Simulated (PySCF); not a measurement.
## Lu(III) with different ligands

Computed with PySCF 2.14.0, BP86, def2-SVP on the ligands, density fitting, scalar-relativistic core potentials, no spin-orbit coupling, vacuum. The metal has lcecp-1-SVP with ECP60. Each complex is relaxed within the symmetry of a template of the same shape. Distances are means of the shortest metal–ligand contacts, charges and spins Mulliken's; removal energies are rigid, with the ligand's formal charge and no counterpoise, so too large; for an anion taken off a cation in vacuum most of it is the attraction of opposite charges, and multiply charged cations can part far more cheaply with an electron moved from ligand to metal. lcecp potentials hold a fixed number of 4f electrons in the core, out of states, spins and gaps. Ligands: NC cyanide bound by N.

```tsv
complex	point group	M–first ligand (Å)	charge on M (e)	dipole (D)	removal of one first-named ligand (eV)	strongest infrared band, degenerate modes summed (cm⁻¹)	unstable modes (below −25 cm⁻¹)
Lu(NC)3	D3h	2.150	1.13	0.00	9.23	2033	0
Lu(BH4)3	C3h	2.208	0.30	0.00	8.49	1178	0
```

Q: What does the calculation give for Lu(SH)3?

A: point group: C3h, M–first ligand (Å): 2.534, charge on M (e): 0.61, dipole (D): 0.10, removal of one first-named ligand (eV): 9.33, strongest infrared band, degenerate modes summed (cm⁻¹): 310, unstable modes (below −25 cm⁻¹): 0.
```xyz
7

Lu    0.0000    0.0000    0.9042
S     2.4966   -0.4310    0.9191
H     2.7866    0.9057    0.9094
S    -0.8751    2.3776    0.9191
H    -2.1777    1.9604    0.9094
S    -1.6215   -1.9466    0.9191
H    -0.6089   -2.8661    0.9094
```

Moved off a saddle point of the template and relaxed again: Lu(SH)3. One start shape was tried for each, so a minimum needn't be the lowest isomer.

Run times: 12 timed runs behind this (inputs of 7 to 16 atoms) took 1.4 s to 1.7 min of wall time each (median 26 s), on 2 to 4 threads of Arm Neoverse V2 or Intel Xeon Platinum 8375C (Ice Lake). The hosts were shared with other jobs, which can slow a run.
